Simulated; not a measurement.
Input:

Input:
```yaml
crystal:
  periodic: [false, false, false]
  atoms:
    - {symbol: K, position_ang: [-0.70539967, -0.28145487, -0.57490998]}
    - {symbol: O, position_ang: [1.48097262, 0.48588858, 1.20201230]}
    - {symbol: H, position_ang: [1.55481278, 1.46053390, 1.30719115]}
basis:
  gaussian:
    orbitals: def2-SVPD
magnetization: {spin_polarized: true, initial_magnetization: 2}
correlation: {method: ccsd_t, electrons: outside_noble_gas}
output: {forces: true}
```

### Question
Which total energy does the run end on?

### Answer
-674.59127 Eh (CCSD(T)/def2-SVPD), for the triplet state of KOH on an unrestricted reference; the molecule's ground state is a closed-shell singlet. The basis has 58 functions.
